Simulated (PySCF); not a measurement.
H3Al, charge -2, singlet, geometry from GFN2-xTB of the parent state (such geometries of metal compounds can be far from the true shape) (a state made from the parent by changing its charge) (in this run its highest filled SCF level lies above zero, so its values depend strongly on the basis, on diffuse functions most of all); PySCF with HF/def2-TZVP.

Input for PySCF:
```python
from pyscf import gto, scf

mol = gto.M(
    atom='''
Al   -0.12972065   -0.01446946    0.05836432
H     1.19133358   -0.37622840    1.03675527
H     0.28965596    1.51791039   -0.49772732
H     0.20537886   -0.95357897   -1.29776411
''',
    basis='def2-tzvp',
    charge=-2,
    verbose=4,
)

mf = scf.RHF(mol)
mf.kernel()
```

It wrote (shortened):

```
PySCF version 2.14.0

[INPUT] verbose = 4
[INPUT] num. atoms = 4
[INPUT] num. electrons = 18
[INPUT] charge = -2
[INPUT] spin (= nelec alpha-beta = 2S) = 0
[INPUT] symmetry False subgroup None
[INPUT] Mole.unit = angstrom
[INPUT] Symbol           X                Y                Z      unit          X                Y                Z       unit  Magmom
[INPUT]  1 Al    -0.129720650000  -0.014469460000   0.058364320000 AA   -0.245136501201  -0.027343316570   0.110292580246 Bohr   0.0
[INPUT]  2 H      1.191333580000  -0.376228400000   1.036755270000 AA    2.251294189198  -0.710968636283   1.959183518500 Bohr   0.0
[INPUT]  3 H      0.289655960000   1.517910390000  -0.497727320000 AA    0.547370434748   2.868434918732  -0.940568319514 Bohr   0.0
[INPUT]  4 H      0.205378860000  -0.953578970000  -1.297764110000 AA    0.388109797175  -1.802003091445  -2.452418742190 Bohr   0.0

nuclear repulsion = 12.8716086007018
number of shells = 25
number of NR pGTOs = 87
number of NR cGTOs = 55
basis = def2-tzvp
ecp = {}

******** <class 'pyscf.scf.hf.RHF'> ********
method = RHF
initial guess = minao
damping factor = 0
level_shift factor = 0
DIIS = <class 'pyscf.scf.diis.CDIIS'>
diis_start_cycle = 1
diis_space = 8
diis_damp = 0
SCF conv_tol = 1e-09
SCF conv_tol_grad = None
SCF max_cycles = 50
direct_scf = True
direct_scf_tol = 1e-13
Set gradient conv threshold to 3.16228e-05
Initial guess from minao.
init E= -243.157092401146
  HOMO = -0.075085378041722  LUMO = 0.106792005423837  gap/eV = 4.94914
cycle= 1 E= -243.345749016862  delta_E= -0.189  |g|= 0.273  |ddm|=  1.5
  HOMO = 0.243337417874367  LUMO = 0.49649981228346  gap/eV = 6.88890
cycle= 2 E= -243.401023264126  delta_E= -0.0553  |g|= 0.0699  |ddm|= 1.04
  HOMO = 0.19919234446879  LUMO = 0.475728257895593  gap/eV = 7.52493
cycle= 3 E= -243.403138767199  delta_E= -0.00212  |g|= 0.0213  |ddm|= 0.207
  HOMO = 0.199038022190553  LUMO = 0.475357310599033  gap/eV = 7.51903
cycle= 4 E= -243.403467678156  delta_E= -0.000329  |g|= 0.00699  |ddm|= 0.109
  HOMO = 0.199699292388427  LUMO = 0.475475979059619  gap/eV = 7.50427
cycle= 5 E= -243.40352794777  delta_E= -6.03e-05  |g|= 0.00188  |ddm|= 0.059
  HOMO = 0.199875959904485  LUMO = 0.475432011838832  gap/eV = 7.49826
cycle= 6 E= -243.403533927089  delta_E= -5.98e-06  |g|= 0.000289  |ddm|= 0.0225
  HOMO = 0.199867888173122  LUMO = 0.47541261513723  gap/eV = 7.49795
cycle= 7 E= -243.403534067526  delta_E= -1.4e-07  |g|= 4.97e-05  |ddm|= 0.00271
  HOMO = 0.199861452476336  LUMO = 0.475405188594044  gap/eV = 7.49793
cycle= 8 E= -243.403534070759  delta_E= -3.23e-09  |g|= 9.24e-06  |ddm|= 0.000252
  HOMO = 0.199861643164439  LUMO = 0.475405556317822  gap/eV = 7.49793
cycle= 9 E= -243.403534070872  delta_E= -1.13e-10  |g|= 2.28e-06  |ddm|= 5.42e-05
  HOMO = 0.199861466441138  LUMO = 0.475405539043266  gap/eV = 7.49794
Extra cycle  E= -243.403534070877  delta_E= -5.57e-12  |g|= 9.6e-07  |ddm|= 1.55e-05
converged SCF energy = -243.403534070877
```
